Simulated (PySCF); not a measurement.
Several orderings of computed values.

All species are isolated and taken at one optimised geometry, non-relativistic unless stated. Electronic properties by PySCF.

The conformers computed, where there is a choice (atom-mapped SMILES and torsion angles):
- `[N:1]#[C:2][CH2:3][PH2:4]`: H–P4–C3–C2 -46°, H–P4–C3–C2 46°
- `[CH2:1]=[CH:2][SiH2:3][Si@H:4]([NH2:5])[F:6]`: C1–C2–Si3–Si4 114°, C2–Si3–Si4–N5 -75°, H–N5–Si4–Si3 57°, H–N5–Si4–Si3 -160°
- `[F:1][C:2]([F:3])([F:4])[SiH2:5][O:6][CH2:7][SiH3:8]`: F1–C2–Si5–O6 64°, C2–Si5–O6–C7 179°, Si5–O6–C7–Si8 -90°
- `[CH:1]#[C:2][CH2:3][C@@:4]([F:5])([Cl:6])[SiH2:7][CH3:8]`: C2–C3–C4–F5 -177°, C3–C4–Si7–C8 174°

The conformers of `F[Si@H]1CC[SiH2]N1` aren't listed.

Problem. Rank by lowest singlet excitation, highest first (TDDFT PBE0/def2-SVPD at GFN2-xTB geometries).
A. `N#CCP`
B. `F[SiH]1C[SiH2]C1`
C. `F[Si@H]1CC[SiH2]N1`
D. `C=C[SiH2][Si@H](N)F`

Solution. B (6.75 eV), C (6.59 eV), A (6.47 eV), D (5.51 eV).

Problem. Rank by HOMO–LUMO gap, highest first (PBE0/def2-SVPD at GFN2-xTB geometries).
A. `F[SiH]1C[SiH2]C1`
B. `F[Si@H]1CC[SiH2]N1`
C. `N#CCP`
D. `FC(F)(F)[SiH2]OC[SiH3]`
E. `C=C[SiH2][Si@H](N)F`

Solution. A (8.15 eV), B (7.99 eV), D (7.77 eV), C (7.65 eV), E (6.60 eV).

Problem. Rank by lowest triplet excitation (Tamm–Dancoff), highest first (TDA PBE0/def2-SVPD at GFN2-xTB geometries).
A. `F[Si@H]1CC[SiH2]N1`
B. `FC(F)(F)[SiH2]OC[SiH3]`
C. `C#CC[C@@](F)(Cl)[SiH2]C`
D. `C(P)C#N`
E. `C=C[SiH2][Si@H](N)F`
F. `F[SiH]1C[SiH2]C1`

Solution. F (6.47 eV), A (6.27 eV), B (6.11 eV), C (5.37 eV), D (5.24 eV), E (4.22 eV).

Problem. Rank by smallest rotational constant, highest first (GFN2-xTB).
A. `F[SiH]1C[SiH2]C1`
B. `C#CC[C@@](F)(Cl)[SiH2]C`
C. `FC(F)(F)[SiH2]OC[SiH3]`
D. `N#CCP`
E. `C=C[SiH2][Si@H](N)F`

Solution. D (2.865 GHz), A (1.920 GHz), E (0.996 GHz), B (0.939 GHz), C (0.589 GHz).

Problem. Give the two extremes of that set in cm⁻¹.

Solution. `FC(F)(F)[SiH2]OC[SiH3]`: 0.0197 cm⁻¹; `N#CCP`: 0.0956 cm⁻¹.

Problem. Rank by electronic spatial extent ⟨r²⟩ about the centre of nuclear charge, highest first (PBE0/def2-SVPD at GFN2-xTB geometries).
A. `FC(F)(F)[SiH2]OC[SiH3]`
B. `N#CCP`
C. `F[SiH]1C[SiH2]C1`
D. `C#CC[C@@](F)(Cl)[SiH2]C`
E. `C=C[SiH2][Si@H](N)F`

Solution. A (1896 bohr²), D (1412 bohr²), E (1175 bohr²), C (689 bohr²), B (416 bohr²).

Problem. By how much do the two ends of that ranking differ?

Solution. By 1480 bohr², between `FC(F)(F)[SiH2]OC[SiH3]` and `N#CCP`.

Problem. Rank by static isotropic polarisability, lowest first (PBE0/def2-SVPD at GFN2-xTB geometries).
A. `C=C[SiH2][Si@H](N)F`
B. `FC(F)(F)[SiH2]OC[SiH3]`
C. `C#CC[C@@](F)(Cl)[SiH2]C`
D. `C1[SiH](C[SiH2]1)F`
E. `F[Si@H]1CC[SiH2]N1`
F. `N#CCP`

Solution. F (53.4 au), D (72.9 au), E (77.2 au), B (83.5 au), A (87.2 au), C (97.6 au).

Timing: 6 timed runs behind this (TDDFT PBE0/def2-SVPD; inputs of 8 to 16 atoms) took 18 s to 2 min of wall time each (median 29 s), on one thread of various Arm Neoverse and Intel Xeon processors (where recorded). Some hosts were shared with other jobs.
